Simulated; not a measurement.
Start from `CC[Si](O)(F)F` and change one atom or group to get `O[SiH2]C[Si](O)(F)F`.

PBE0-D4/def2-TZVP geometries, multiplicity 1. Each molecule was computed in one conformer, which needn't be the lowest.

```
                                          property  `CC[Si](O)(F)F`
              HOMO–LUMO gap (PBE0/def2-TZVPP) / eV             9.78
                 HOMO energy (PBE/def2-TZVPP) / eV            -7.73
size of the dipole moment (ωB97M-V/def2-TZVPP) / D             1.14
               HOMO energy (B3LYP/def2-TZVPP) / eV            -8.96
  size of the dipole moment (B3LYP/def2-TZVPP) / D             1.17
               HOMO–LUMO gap (PBE/def2-TZVPP) / eV             7.48
```

Q: What does the change do to each property? (An estimate is asked.)

A: the program gave:
```
                                          property  `O[SiH2]C[Si](O)(F)F`  shift
              HOMO–LUMO gap (PBE0/def2-TZVPP) / eV                   8.84  -0.94
                 HOMO energy (PBE/def2-TZVPP) / eV                  -7.10   0.63
size of the dipole moment (ωB97M-V/def2-TZVPP) / D                   1.22   0.08
               HOMO energy (B3LYP/def2-TZVPP) / eV                  -8.40   0.56
  size of the dipole moment (B3LYP/def2-TZVPP) / D                   1.18   0.01
               HOMO–LUMO gap (PBE/def2-TZVPP) / eV                   6.44  -1.04
```

With PBE0 the HOMO rises by 0.54 eV and the LUMO falls by 0.39 eV, so the gap narrows by about 0.93 eV. PBE moves the HOMO by 0.63 eV and ωB97M-V by 0.49 eV. Dipoles are sizes alone; their direction can turn.

Positive LUMOs are unbound, so they and the gaps depend on the basis.

B3LYP here is the variant with VWN-RPA as its local correlation; programs differ in this.

Wall-clock times of runs on species here (12 to 13 atoms): PBE0-D4/def2-TZVPP single point (2 runs), 3.4 to 6.5 s each on 2 to 4 threads, plus one NVIDIA H100 GPU for one of the runs; B97M-V/def2-TZVPP single point, 10 s on 4 threads; PBE0-D4/def2-TZVP relaxation (2 runs), 30 to 39 s each on 2 to 4 threads, plus one NVIDIA H100 GPU for one of the runs; PBE0-D4/def2-TZVP vibrational analysis, 3.2 min on 4 threads. They ran on AMD EPYC 7R13 or Arm Neoverse V2. The hosts and some GPUs were shared, and the program was a development build.
